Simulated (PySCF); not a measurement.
C2H6BF2N, SMILES NB(CF)CF. Atoms are numbered in the order given.

```xyz
12

N      0.0000     0.0000    -1.3784
B      0.0000     0.0000     0.0064
C     -1.3822     0.0000     0.7860
F     -2.4631     0.0000    -0.0980
C      1.3822     0.0000     0.7860
F      2.4631     0.0000    -0.0980
H     -0.8602     0.0000    -1.9150
H      0.8602     0.0000    -1.9150
H     -1.4718    -0.8855     1.4447
H     -1.4718     0.8855     1.4447
H      1.4718     0.8855     1.4447
H      1.4718    -0.8855     1.4447
```

The structure is a stationary point at B3LYP-D3(BJ)/def2-SVP. This is a generated structure with no PubChem entry under its InChIKey; it may be hypothetical. One conformer was computed; it need not be the lowest.

Level of theory: PBE/def2-TZVP in PySCF.

ESP charges are fitted to the potential on shells at 1.4 to 2.0 van der Waals radii. Atomic charges (e):

| atom | Mulliken | IAO | meta-Löwdin | Löwdin | ESP fit |
|---|---|---|---|---|---|
| N1 | -0.40 | -0.51 | -0.40 | 0.11 | -0.89 |
| B2 | -0.03 | 0.22 | 0.12 | -0.70 | 0.47 |
| C3 | -0.01 | -0.11 | -0.04 | -0.27 | -0.13 |
| F4 | -0.23 | -0.32 | -0.32 | 0.09 | -0.20 |
| C5 | -0.01 | -0.11 | -0.04 | -0.27 | -0.13 |
| F6 | -0.23 | -0.32 | -0.32 | 0.09 | -0.20 |
| H7 | 0.24 | 0.28 | 0.25 | 0.19 | 0.38 |
| H8 | 0.24 | 0.28 | 0.25 | 0.19 | 0.38 |
| H9 | 0.11 | 0.15 | 0.12 | 0.14 | 0.08 |
| H10 | 0.11 | 0.15 | 0.12 | 0.14 | 0.08 |
| H11 | 0.11 | 0.15 | 0.12 | 0.14 | 0.08 |
| H12 | 0.11 | 0.15 | 0.12 | 0.14 | 0.08 |

Computed Mayer and Wiberg (Löwdin basis) orders of the bonds:
| bond | Mayer | Wiberg |
|---|---|---|
| N1–B2 | 1.51 | 1.88 |
| B2–C3 | 1.03 | 1.19 |
| C3–F4 | 0.97 | 1.61 |
| B2–C5 | 1.03 | 1.19 |
| C5–F6 | 0.97 | 1.61 |
| N1–H7 | 0.90 | 0.88 |
| N1–H8 | 0.90 | 0.88 |
| C3–H9 | 0.93 | 0.85 |
| C3–H10 | 0.93 | 0.85 |
| C5–H11 | 0.93 | 0.85 |
| C5–H12 | 0.93 | 0.85 |
